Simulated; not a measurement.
Reactions of `[CH3][Al]([F])[O][GeH3]`.

Program: an electronic-structure code. Geometries: PBE0-D4/def2-TZVP. ΔE: electronic, gas phase. CCSD(T)/CBS adds triple-zeta CCSD(T) − MP2 to the extrapolated MP2 energy (def2 sets, frozen cores). This one scheme is used for every species, atoms too. Functionals use def2-TZVPP. No spin–orbit coupling; open shells (•) take unrestricted orbitals. Spin–orbit coupling would lower the free atoms: a little for Al, C, F, O; clearly for Ge. For Ge, Se outer-core shells are correlated without core-valence functions, so the limit isn't a true one: a few kJ/mol of doubt a bond, and 10 to 20 or more in all where bonds break to atoms. Scalar relativity is left out up to krypton. One conformer a species, not always the lowest.

| reaction | ωB97X-V (kJ/mol) | PBE0-D4 (kJ/mol) | PBE-D4 (kJ/mol) | ωB97M-V (kJ/mol) | CCSD(T)/CBS(def2) (kJ/mol) |
| --- | --- | --- | --- | --- | --- |
| `[CH3][Al]([F])[O][GeH3]` + `NB(O)F` → `OB(F)[NH][GeH3]` + `[CH3][Al]([OH])[F]` | 22 | 20 | 19 | 20 | 19 |
| `[CH3][Al]([F])[O][GeH3]` + `N[SiH3]` → `[CH3][Al]([F])[NH][SiH3]` + `[OH][GeH3]` | 51 | 47 | 45 | 50 | 50 |
| `[CH3][Al]([F])[O][GeH3]` → Al• + C• + F• + Ge• + 6 H• + O• | 3923 | 3859 | 3915 | 3905 | 3934 |
| `[CH3][Al]([F])[O][GeH3]` + fluoromethane → `[CH3][Al]([F])[CH2]F` + `[OH][GeH3]` | 177 | 171 | 163 | 175 | 182 |
| `[CH3][Al]([F])[O][GeH3]` + `C[SiH2]C#N` → `C[SiH]([GeH3])C#N` + `[CH3][Al]([OH])[F]` | 22 | 5 | 0 | 19 | 17 |
| `[CH3][Al]([F])[O][GeH3]` + H₂Se → `[GeH3][SeH]` + `[CH3][Al]([OH])[F]` | -18 | -30 | -31 | -22 | -22 |
| `[CH3][Al]([F])[O][GeH3]` + `CCN` → `CC[NH][GeH3]` + `[CH3][Al]([OH])[F]` | 38 | 34 | 31 | 36 | 33 |
| `[CH3][Al]([F])[O][GeH3]` + silanol → `[SiH3][O][GeH3]` + `[CH3][Al]([OH])[F]` | -1 | -1 | -2 | -1 | -2 |
| `[CH3][Al]([F])[O][GeH3]` + `BSC` → `CS[BH][GeH3]` + `[CH3][Al]([OH])[F]` | 38 | 24 | 19 | 36 | 31 |
| `[CH3][Al]([F])[O][GeH3]` + `[SiH3]S` → `[CH3][Al]([F])[S][SiH3]` + `[OH][GeH3]` | 36 | 26 | 25 | 36 | 35 |

Largest T1 diagnostic: 0.018, for Al•.

Wall times of runs on species here (3 to 13 atoms): PBE-D4/def2-TZVPP single point (21 runs), 0.4 to 5.5 s each on 2 to 4 threads; B97M-V/def2-TZVPP single point (15 runs), 1.1 to 13 s each on 2 to 4 threads; PBE0-D4/def2-TZVP relaxation (21 runs), 2.2 s to 2.4 min each on 2 to 4 threads, plus one NVIDIA H100 GPU for one of the runs; PBE0-D4/def2-TZVP vibrational analysis (15 runs), 4.5 s to 5.5 min each on 2 to 4 threads, plus one NVIDIA H100 GPU for one of the runs. They ran on various AMD EPYC, Arm Neoverse and Intel Xeon processors (where recorded). Some hosts and some GPUs were shared, so the times are rough. The program was a development build.
